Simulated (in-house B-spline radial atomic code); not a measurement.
The outermost shell (largest non-relativistic mean radius) with and without relativity; Dirac values are averaged over j. Computed with a radial B-spline atomic code at the basis-set limit: non-relativistic Hartree-Fock and Dirac-Hartree-Fock, averages of the configuration (point nuclei without relativity, finite nuclei with it).

For ions that NIST doesn't list, the configuration is carried over from the isoelectronic series.

| ion | configuration | outermost shell | radius non-relativistic (bohr) | radius Dirac (bohr) | radius change (%) | level non-relativistic (eV) | level Dirac (eV) | spin-orbit splitting (eV) |
| --- | --- | --- | --- | --- | --- | --- | --- | --- |
| Cu6+ | [Ar] 3d5 | 3d | 0.72404 | 0.72595 | 0.26308 | -137.381 | -136.74 | 0.41418 |
| Ag6+ | [Kr] 4d5 | 4d | 1.1146 | 1.1206 | 0.53477 | -105.678 | -104.68 | 0.82012 |
| Au6+ | [Xe] 4f14 5d5 | 5d | 1.2878 | 1.2987 | 0.84967 | -96.013 | -94.104 | 2.2176 |
| Rg6+ | [Rn] 5f14 6d5 | 6d | 1.4921 | 1.5155 | 1.5638 | -86.766 | -83.592 | 3.7427 |

Run times: 8 timed runs behind this took 0.04 to 1.8 s of wall time each (median 0.64 s), on one thread (processor not recorded).
